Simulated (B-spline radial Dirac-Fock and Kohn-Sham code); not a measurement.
## X-ray lines that fill the K vacancy in Lr⁵⁺

System: Lr⁵⁺ in the configuration [Rn] 5f12.

Input of the calculation (task.json; shells as n, l, electrons):

```json
{"items": [{
  "Z": 103,
  "q": 5,
  "cfg": [[1, 0, 2], [2, 0, 2], [2, 1, 6], [3, 0, 2], [3, 1, 6], [3, 2, 10], [4, 0, 2], [4, 1, 6], [4, 2, 10], [4, 3, 14], [5, 0, 2], [5, 1, 6], [5, 2, 10], [5, 3, 12], [6, 0, 2], [6, 1, 6]],
  "A": 266,
  "rrms": 5.9465,
  "do": ["binding", "quiet", "decay"],
  "holes": ["K", "L1", "L2", "L3", "M1", "M2", "M3", "M4", "M5", "N1", "N2", "N3", "N4", "N5", "N6", "N7"]
}]}
```

Run with: `python xray_run.py task.json out`

The computed values come from a radial B-spline solver: a relativistic independent-particle model: LDA orbitals of the hole state, radiative multipoles to third order, Auger rates from the Coulomb interaction with a continuum orbital, Dirac-Fock energies.

```
        line  multipole  energy (eV)  width (meV)  share (%)
        K-L1         M1     122864.2          395      0.278
  Kα2 (K-L2)         E1     123853.7        43600       30.7
  Kα1 (K-L3)         E1     130598.4        65700       46.2
        K-M1         M1     145020.9          128     0.0899
  Kβ3 (K-M2)         E1     145474.1         7610       5.35
  Kβ1 (K-M3)         E1     147085.2        15500       10.9
Kβ5'' (K-M4)         E2     147777.3          344      0.242
 Kβ5' (K-M5)         E2     148076.1          364      0.256
        K-N1         M1     150770.7         38.9     0.0274
Kβ2'' (K-N2)         E1     150983.1         1960       1.38
 Kβ2' (K-N3)         E1     151429.8         4240       2.98
        K-N4         E2     151760.9          110     0.0773
        K-N5         E2     151838.8          117     0.0825
        K-O2         E1     152527.7          524      0.369
        K-O3         E1     152644.6         1130      0.797
        K-O4         E2     152779.1         26.8     0.0188
        K-O5         E2     152796.7         28.2     0.0199
        K-P2         E1     152920.3          102     0.0719
        K-P3         E1     152942.8          206      0.145
```

The listed lines hold 100.0 % of the radiative rate. The radiative width is 142 eV in the length form and 146 eV in the velocity form; the two differ because the transition energies are not eigenvalue differences of the potential that gave the orbitals. Kα2/Kα1 is 0.664 and Kβ/Kα is 0.296.
